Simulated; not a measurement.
Reaction (ligand exchange at a B–O bond): `COB(F)F` + `C=N` → `C=NB(F)F` + CH₃OH

Program: an electronic-structure code. Geometries: PBE0-D4/def2-TZVP. ΔE: electronic, gas phase. CCSD(T)/CBS is the MP2 limit (def2-TZVPP, def2-QZVPP) plus CCSD(T) − MP2 in def2-TZVPP, frozen cores. This one scheme is used for every species. DFT in def2-TZVPP. Each species was taken in one conformer, which may not be the lowest.

| level | ΔE (kJ/mol) | difference from CCSD(T)/CBS |
| --- | --- | --- |
| r2SCAN-D4 | 66.1 | -4.7 |
| revPBE | 57.2 | -13.6 |
| BLYP | 60.7 | -10.1 |
| r2SCANh | 67.0 | -3.8 |
| r2SCAN0 | 68.2 | -2.6 |
| BHLYP | 69.8 | -1.0 |
| RPA@PBE/def2-TZVPP | 74.4 | 3.6 |
| HF/def2-SVP | 76.9 | 6.1 |
| MP2/def2-SVP | 78.3 | 7.5 |
| CCSD/def2-SVP | 79.8 | 9.0 |
| MP2/def2-TZVPP | 71.0 | 0.2 |
| SCS-MP2/def2-TZVPP | 72.1 | 1.3 |
| CCSD/def2-TZVPP | 73.8 | 3.0 |
| CCSD(T)/def2-TZVPP | 73.3 | 2.5 |
| HF/CBS(def2) | 76.4 | 5.6 |
| CCSD/CBS(def2) | 71.3 | 0.5 |
| CCSD(T)/CBS | 70.8 | 0 |

Question: What do rigid-rotor, harmonic-oscillator terms from PBE0-D4/def2-TZVP frequencies (298.15 K, 1 bar) make of the CCSD(T)/CBS value? (An estimate is asked.)

Answer: Computed: ΔZPE = -2.0 kJ/mol, ΔH = +68.9 kJ/mol, ΔS = -1 J/(mol·K), ΔG = +69.0 kJ/mol.

Largest T1 diagnostic among the species: 0.013.

From PBE to PBE0 (25 % exact exchange), in def2-TZVPP and without D4, ΔE moves by +4.3 kJ/mol. At CCSD(T), def2-SVP lies +9.0 kJ/mol from the extrapolated value and def2-TZVPP +2.5 kJ/mol. Leaving LDA and LC-ωPBE aside and taking each functional with its dispersion term where it has one, the values, not all of them listed here, spread over 11.8 kJ/mol, from revPBE-D4 to BHLYP-D4.

CCSD(T)/CBS has its own doubt, a few kJ/mol and more with outer-core shells, so smaller differences from it don't rank the levels.

Wall-clock times of runs on species here (5 to 8 atoms): revPBE-D4/def2-TZVPP single point (4 runs), 1.1 to 2 s each; PBE0-D4/def2-TZVPP single point (4 runs), 0.8 to 2.8 s each; CCSD(T)/def2-SVP single point (4 runs), 0.55 to 4.2 s each; PBE0-D4/def2-TZVP relaxation (4 runs), 6 to 45 s each; CCSD(T)/def2-TZVPP single point (4 runs), 2.5 s to 1.9 min each; CCSD(T)/def2-QZVPP single point (2 runs), 21 to 87 s each. They ran on 2 threads of Arm Neoverse V2 (where recorded). Some hosts were shared with other jobs. The program was a development build.
